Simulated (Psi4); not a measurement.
Input for Psi4:
```
memory 2 GB

molecule {
0 2
B    -0.00000000   -0.00000000   -0.84064362
N     0.00000000    0.00000000    0.40129173
H     0.00000000    0.00000000    1.39417598
}

set {
  basis 6-31g**
  reference uhf
}

energy('ccsd(t)')
print_variables()
```

**Question.** Give the MP2 correlation energy at the level CCSD(T)/6-31G** in Psi4.

**Answer.** -0.2287 Eh

**Question.** What coupled-cluster correlation energy (without the perturbative part) does CCSD(T)/6-31G** give?

**Answer.** -0.2431 Eh

**Question.** Estimate the number of basis functions that CCSD(T)/6-31G** returns for this input.

**Answer.** 35

These values belong to the state on which the SCF converged, which isn't shown to be the lowest.
